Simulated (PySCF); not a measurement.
Isomers of C6H13N, mass 99.105 u with the commonest isotopes. Method: PySCF, PBE0-D3(BJ)/def2-SVP geometry optimisation, gas phase. One conformer each, none proved a minimum here; rigid rotors.

Question: Order these by out-of-plane moment Σ m c² = (Ia + Ib − Ic)/2, largest first.
A. `[CH3:1][CH2:2][C@@H:3]1[CH2:4][C@H:5]1[CH2:6][NH2:7]` with C1–C2–C3–C4 -84°, C4–C5–C6–N7 -81°, C5–C6–N7–H 54° and -61°
B. `[CH3:1][CH2:2][N:3]1[CH2:4][CH2:5][CH2:6][CH2:7]1` with C1–C2–N3–C4 66°, C2–N3–C4–C5 169°, N3–C4–C5–C6 -22°, C4–C5–C6–C7 -4°, C5–C6–C7–N3 29°
C. `[CH3:1][NH:2][CH:3]1[CH2:4][CH2:5][CH2:6][CH2:7]1` with C1–N2–C3–C4 -70°, N2–C3–C4–C5 -161°, C3–C4–C5–C6 23°, C4–C5–C6–C7 2°, C5–C6–C7–C3 -27°
D. `[CH2:1]=[CH:2][CH2:3][CH2:4][NH:5][CH2:6][CH3:7]` with C1–C2–C3–C4 115°, C2–C3–C4–N5 -65°, C3–C4–N5–C6 173°, C4–N5–C6–C7 -179°

Answer: A (19.67 u·Å²), D (16.59 u·Å²), B (15.19 u·Å²), C (14.01 u·Å²).

Question: Order these by rotational constant B, smallest first.
A. `[CH3:1][NH:2][CH:3]1[CH2:4][CH2:5][CH2:6][CH2:7]1` with C1–N2–C3–C4 -70°, N2–C3–C4–C5 -161°, C3–C4–C5–C6 23°, C4–C5–C6–C7 2°, C5–C6–C7–C3 -27°
B. `[CH2:1]=[CH:2][CH2:3][CH2:4][NH:5][CH2:6][CH3:7]` with C1–C2–C3–C4 115°, C2–C3–C4–N5 -65°, C3–C4–N5–C6 173°, C4–N5–C6–C7 -179°
C. `[CH3:1][CH2:2][N:3]1[CH2:4][CH2:5][CH2:6][CH2:7]1` with C1–C2–N3–C4 66°, C2–N3–C4–C5 169°, N3–C4–C5–C6 -22°, C4–C5–C6–C7 -4°, C5–C6–C7–N3 29° (1-ethylpyrrolidine)
D. `[CH3:1][CH2:2][C@@H:3]1[CH2:4][C@H:5]1[CH2:6][NH2:7]` with C1–C2–C3–C4 -84°, C4–C5–C6–N7 -81°, C5–C6–N7–H 54° and -61°

Answer: D (1112 MHz), B (1231 MHz), A (1732 MHz), C (1784 MHz).

Question: Order these by rotational constant A, largest first.
A. `[CH3:1][CH2:2][C@@H:3]1[CH2:4][C@H:5]1[CH2:6][NH2:7]` with C1–C2–C3–C4 -84°, C4–C5–C6–N7 -81°, C5–C6–N7–H 54° and -61°
B. `[CH2:1]=[CH:2][CH2:3][CH2:4][NH:5][CH2:6][CH3:7]` with C1–C2–C3–C4 115°, C2–C3–C4–N5 -65°, C3–C4–N5–C6 173°, C4–N5–C6–C7 -179°
C. `[CH3:1][NH:2][CH:3]1[CH2:4][CH2:5][CH2:6][CH2:7]1` with C1–N2–C3–C4 -70°, N2–C3–C4–C5 -161°, C3–C4–C5–C6 23°, C4–C5–C6–C7 2°, C5–C6–C7–C3 -27°

Answer: A (8563 MHz), C (5645 MHz), B (4764 MHz).

```tsv
SMILES	point group	Ia (u·Å²)	Ib (u·Å²)	Ic (u·Å²)	κ	μa (D)	μb (D)	μc (D)
CC[C@@H]1C[C@H]1CN	C1	59.02	454.46	474.14	-0.99	0.97	0.34	0.89
CNC1CCCC1	C1	89.53	291.80	353.31	-0.86	0.17	0.32	0.76
C=CCCNCC	C1	106.09	410.48	483.39	-0.90	0.07	0.08	0.74
CCN1CCCC1	C1	89.01	283.34	341.96	-0.85	0.11	0.01	0.35
```

Run times: 4 timed runs behind this (PBE0-D3(BJ)/def2-SVP geometry optimisation; inputs of 20 atoms) needed 38 s to 2 min of wall time each, on one thread of Arm Neoverse V1 or Intel Xeon Platinum 8488C (where recorded). Some hosts were shared with other jobs, which can slow a run.
